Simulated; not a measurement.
The same ligand exchange along the group O, S, Se.

Gas-phase electronic energies from the program, PBE0-D4/def2-TZVP geometries. CCSD(T)/CBS adds triple-zeta CCSD(T) − MP2 to the extrapolated MP2 energy (def2 sets, frozen cores). This one scheme is used for every species. DFT in def2-TZVPP. B3LYP here is the variant with VWN-RPA as its local correlation; programs differ in this. For Se outer-core shells are correlated without core-valence functions, which leaves a few kJ/mol of doubt a bond. Scalar relativity is left out up to krypton. Each species was taken in one conformer, which may not be the lowest.

```json
{"reaction": "`N[SiH](O)F` + CH₃NH₂ → `CN[SiH](N)F` + H₂O", "PBE0-D4 (kJ/mol)": "38", "PBE-D4 (kJ/mol)": "37", "B3LYP-D4 (kJ/mol)": "41", "CCSD(T)/CBS(def2) (kJ/mol)": "39"}
{"reaction": "`N[SiH](F)S` + CH₃NH₂ → `CN[SiH](N)F` + H₂S", "PBE0-D4 (kJ/mol)": "-2", "PBE-D4 (kJ/mol)": "1", "B3LYP-D4 (kJ/mol)": "-9", "CCSD(T)/CBS(def2) (kJ/mol)": "-9"}
{"reaction": "`N[SiH](F)[SeH]` + CH₃NH₂ → `CN[SiH](N)F` + H₂Se", "PBE0-D4 (kJ/mol)": "-8", "PBE-D4 (kJ/mol)": "-5", "B3LYP-D4 (kJ/mol)": "-15", "CCSD(T)/CBS(def2) (kJ/mol)": "-12"}
```

Largest T1 diagnostic: 0.011, for `N[SiH](F)S`.

Wall times of runs on species here (3 to 12 atoms): PBE-D4/def2-TZVPP single point (8 runs), 0.2 to 3 s each; PBE0-D4/def2-TZVP vibrational analysis (8 runs), 0.8 to 99 s each. They ran on 2 to 4 threads of various AMD EPYC, Arm Neoverse and Intel Xeon processors (where recorded). Some hosts were shared, and the program was a development build.
